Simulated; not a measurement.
Species: Rn5+. Configuration: [Hg] 6p1 (the NIST ground configuration). Calculated with a radial shooting solver on a logarithmic mesh with Libxc functionals: Dirac Kohn-Sham, BLYP, spin-unpolarised, spherical densities, finite nucleus; open shells fill j = l - 1/2 first; Fermi nuclear charge, rms radius 5.6915 fm.

Radial electron density D(r) = 4 pi r^2 rho(r):

r (bohr),D(r) (e/bohr)
0.001052,17.29
0.001414,25.81
0.001901,37.68
0.002556,53.40
0.003436,72.79
0.00462,94.22
0.006212,114.0
0.008351,126.8
0.01123,128.0
0.0151,119.6
0.0203,113.7
0.02729,125.9
0.03669,152.7
0.04932,162.8
0.06632,141.3
0.08916,132.4
0.1199,154.3
0.1612,136.2
0.2167,93.52
0.2913,104.1
0.3917,94.85
0.5266,49.33
0.708,31.90
0.9519,24.01
1.28,12.09
1.721,4.780
2.313,1.383
3.11,0.1927
4.181,0.008519

D(r) has 4 maxima, at r = 0.00996, 0.0463, 0.129, 0.326 bohr, and minima at 0.0200, 0.0823, 0.233 bohr, inside which lie 2.06, 11.01, 30.19 electrons.

Cost: the run behind this took 0.15 s of wall time on one thread (processor not recorded).
